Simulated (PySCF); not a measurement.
**Spin states and ions at one geometry of Ra(CN)2**

PySCF 2.14.0, RKS TPSS, Ra CRENBL with ECP78, C def2-SVP, N def2-SVP; non-relativistic Hamiltonian with scalar-relativistic core potentials where named; density fitting; no spin-orbit coupling; singlets restricted, open shells unrestricted. The geometry is relaxed for charge 0, singlet, vacuum:

```xyz
5

Ra   -0.5236   -1.0828    0.0000
C     0.0842    0.1740    2.3570
N     0.2744    0.5675    3.4523
C     0.0842    0.1740   -2.3570
N     0.2744    0.5675   -3.4523
```

Energies count from the relaxed state; an electron taken off or put on is at rest in vacuum. Charges and spins are Mulliken's.

Task: Order these states by energy, lowest first.
A. charge 0, singlet, vacuum
B. charge 0, triplet, vacuum
C. charge +1, doublet, vacuum
D. charge -1, doublet, vacuum

Result: D (-1.21 eV), A (0.00 eV), B (4.19 eV), C (9.02 eV).

Task: How do charge and spin on the first atom follow?

Result: 
| state | spin squared | charge on Ra1 (e) | spin on Ra1 (e) | dipole about the centre of mass (D) |
| --- | --- | --- | --- | --- |
| charge 0, singlet, vacuum | 0.00 | 1.29 | 0.00 | 10.03 |
| charge 0, triplet, vacuum | 2.00 | 0.71 | 1.04 | 1.77 |
| charge +1, doublet, vacuum | 0.75 | 1.63 | 0.05 | 5.43 |
| charge -1, doublet, vacuum | 0.75 | 0.37 | 0.98 | 2.66 |

With an electron taken off (doublet) the charges change, summed by element, by Ra +0.34 e, C +0.30 e, N +0.36 e. The vertical ionisation energy is 9.02 eV, against −ε(HOMO) = 6.37 eV of the relaxed state. The level lies 2.7 eV too high, as is usual for semilocal functionals and global hybrids, which keep a self-interaction error.

With an electron put on (doublet) the charges change, summed by element, by Ra -0.92 e, C +0.05 e, N -0.13 e. The vertical electron affinity is 1.21 eV, against −ε(LUMO) = 2.74 eV of the relaxed state. The basis has no diffuse functions, which an added electron needs. The added electron's level lies above zero.

Open shells may have lower solutions than those found. Hard to converge, so the more doubtful: charge 0, triplet, vacuum; charge +1, doublet, vacuum.

No frequency check is given that shows the relaxed geometry to be a minimum.

Time and hardware: 5 timed runs behind this (inputs of 5 atoms) needed 3.1 to 91 s of wall time each (median 24 s), on 2 threads of Arm Neoverse V1. The hosts were shared with other jobs, which can slow a run.
